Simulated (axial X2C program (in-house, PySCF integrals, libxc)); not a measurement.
Low determinants of RfO at the PBE0 level, non-relativistic

All values were computed with an in-house all-electron X2C program for linear molecules (integrals from PySCF). The Hamiltonian is the X2C one with the speed of light multiplied by 100, which is the non-relativistic limit. Basis: Rf dyall-v2z [11s10p9d7f], O dyall-v2z [5s5p1d] (cores contracted in-house); Gaussian nuclei, density fitting, unrestricted open shells. Masses: Rf 267 u (mass number), O 15.995 u.

Search at 1.817 Å (vertical energies from the lowest determinant):

```json
{"ΔE (eV)": "0.00", "state": "M_S = 1, Λ = 2", "electrons beyond evenly filled partner blocks": "σα, δ+α", "electrons in σ, π, δ, φ": "39 44 21 8"}
{"ΔE (eV)": "0.20", "state": "M_S = 1, Λ = 0", "electrons beyond evenly filled partner blocks": "δ+α, δ-α", "electrons in σ, π, δ, φ": "38 44 22 8"}
{"ΔE (eV)": "0.40", "state": "M_S = 0, Λ = 2", "electrons beyond evenly filled partner blocks": "σα, δ+β", "electrons in σ, π, δ, φ": "39 44 21 8"}
{"ΔE (eV)": "0.88", "state": "M_S = 0, Λ = 4", "electrons beyond evenly filled partner blocks": "δ+α, δ+β", "electrons in σ, π, δ, φ": "38 44 22 8"}
{"ΔE (eV)": "0.88", "state": "M_S = 0, Λ = 0", "electrons beyond evenly filled partner blocks": "δ+β, δ-α", "electrons in σ, π, δ, φ": "38 44 22 8"}
{"ΔE (eV)": "1.16", "state": "M_S = 0, Λ = 0", "electrons beyond evenly filled partner blocks": "closed shell", "electrons in σ, π, δ, φ": "40 44 20 8"}
{"ΔE (eV)": "1.34", "state": "M_S = 1, Λ = 3", "electrons beyond evenly filled partner blocks": "π+α, δ+α", "electrons in σ, π, δ, φ": "38 45 21 8"}
```

Lowest determinant, M_S = 1, Λ = 2 (beyond evenly filled blocks: σα, δ+α): Re = 1.812 Å, ωe = 901.6 cm⁻¹.

The determinant in row 2 of the search, M_S = 1, Λ = 0 (beyond evenly filled blocks: δ+α, δ-α), was followed along the bond at PBE0; measured from the minimum of the lowest determinant it gives:

Te = 0.195 eV (1573 cm⁻¹), Re = 1.825 Å, ωe = 865.2 cm⁻¹.

(1) Compare the bond of the determinant in row 2 with that of the lowest one.

The search compares states at one distance, so a state with another bond length can lie lower; it is not exhaustive and yields mostly the lowest determinant of each block pattern, so other components and higher states of one pattern are missing. These are energies of single determinants, not of spin-adapted states; PBE0 term energies can be off by some tenths of an eV, and the functional has no current term. The lowest determinant need not be the ground state where others lie within half an eV. Spin–orbit coupling is large for these atoms, so the spin-free order is a model.

Answers

(1) At PBE0 its Re is 0.013 Å longer and its force constant, which goes as ωe², is 0.92 times that of the lowest determinant. T0 ≈ Te + Δωe/2 = 1573 + (-18) = 1555 cm⁻¹.

Run times: 3 timed runs behind this (inputs of 2 atoms) needed 7.4 to 49 s of wall time each, on one thread of Arm Neoverse N1. The hosts were shared, so the times are rough.
